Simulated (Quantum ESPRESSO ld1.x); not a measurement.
The run below uses ld1.x (Quantum ESPRESSO 7.5).

```
 &input
    atom='B',
    iswitch=1,
    rel=2,
    dft='B86BPBE',
    config='1s1.75 2p0.25 2s0 3p0 3d0',
    rel_dist='energy',
    verbosity='high',
    lsmall=.true.,
    prefix='ld1',
    max_out_wfc=37,
    file_charge='ld1.rho',
 /
```

Command: `OMP_NUM_THREADS=1 ld1.x < ld1.in > ld1.out`

Output (excerpt):

```
     Program LD1 v.7.5 starts

     --------------------------- All-electron run ----------------------------

     dirac relativistic calculation

     atomic number is  5.00
     dft =B86BPBE   lsd =0 sic =0 latt =0  beta=0.20 tr2=1.0E-14
     Exchange-correlation= B86BPBE
                           (   1   4  22   4   0   0   0)
     mesh =1777 r(mesh) =  99.34137 a.u. xmin = -8.00 dx = 0.00800
     1 Ry =  13.60569312 eV, c = 137.03599908

     n l j   nl                  e(Ry)          e(Ha)          e(eV)
     Spin orbit split results
     1 0 0.5 1S 1( 1.75)     -17.833203323      -8.916601661   -242.6330918
     2 1 0.5 2P 1( 0.25)      -2.972595069      -1.486297534    -40.4442163
     2 1 1.5 2P 1( 0.00)      -2.971793426      -1.485896713    -40.4333094
     2 0 0.5 2S 1( 0.00)      -3.350409301      -1.675204651    -45.5846408
     3 1 0.5 3P 1( 0.00)      -1.215471357      -0.607735679    -16.5373303
     3 1 1.5 3P 1( 0.00)      -1.215239589      -0.607619795    -16.5341769
     3 2 1.5 3D 1( 0.00)      -1.171909102      -0.585954551    -15.9446356
     3 2 2.5 3D 1( 0.00)      -1.171860160      -0.585930080    -15.9439697
     Averaged results
     1 0     1S 1( 1.75)     -17.833203323      -8.916601661   -242.6330918
     2 1     2P 1( 0.25)      -2.972060641      -1.486030320    -40.4369450
     2 0     2S 1( 0.00)      -3.350409301      -1.675204651    -45.5846408
     3 1     3P 1( 0.00)      -1.215316845      -0.607658423    -16.5352280
     3 2     3D 1( 0.00)      -1.171879736      -0.585939868    -15.9442361

     final scf error:  5.4E-15 reached in  15 iterations

     Etot =     -40.394108 Ry,     -20.197054 Ha,    -549.589832 eV

     Ekin =      40.342846 Ry,      20.171423 Ha,     548.892386 eV
     Encl =     -85.423664 Ry,     -42.711832 Ha,   -1162.248161 eV
     Eh   =       9.835159 Ry,       4.917579 Ha,     133.814152 eV
     Exc  =      -5.148448 Ry,      -2.574224 Ha,     -70.048209 eV

     normalization and overlap integrals

     s(1S/1S) =  1.000000  <r> =   0.3211  <r2> =    0.1394  r(max) =   0.2065
     LC norm =  0.99969993 + SC norm =  0.00030007 =  1.00000000
     s(2P/2P) =  1.000000  <r> =   1.3587  <r2> =    2.2366  r(max) =   1.0731
     LC norm =  0.99995357 + SC norm =  0.00004643 =  1.00000000
     s(2P/2P) =  1.000000  <r> =   1.3592  <r2> =    2.2380  r(max) =   1.0731
     LC norm =  0.99995359 + SC norm =  0.00004641 =  1.00000000
     s(2S/2S) =  1.000000  <r> =   1.4842  <r2> =    2.5798  r(max) =   1.2593
     LC norm =  0.99994821 + SC norm =  0.00005179 =  1.00000000
     s(3P/3P) =  1.000000  <r> =   3.5084  <r2> =   14.2250  r(max) =   3.3420
     LC norm =  0.99998069 + SC norm =  0.00001931 =  1.00000000
     s(3P/3P) =  1.000000  <r> =   3.5091  <r2> =   14.2303  r(max) =   3.3420
     LC norm =  0.99998069 + SC norm =  0.00001931 =  1.00000000
     s(3D/3D) =  1.000000  <r> =   3.0435  <r2> =   10.6092  r(max) =   2.6079
     LC norm =  0.99998231 + SC norm =  0.00001769 =  1.00000000
     s(3D/3D) =  1.000000  <r> =   3.0436  <r2> =   10.6104  r(max) =   2.6079
     LC norm =  0.99998231 + SC norm =  0.00001769 =  1.00000000

     LC charge =  1.99946327 + SC charge =  0.00053673 =  2.00000000

     ------------------------ End of All-electron run ------------------------
```

Run on one thread of a shared host, so times are rough (Intel(R) Xeon(R) Processor @ 2.60GHz): 0.61 s of CPU time, 0.63 s wall, 15 iterations on 1777 mesh points.
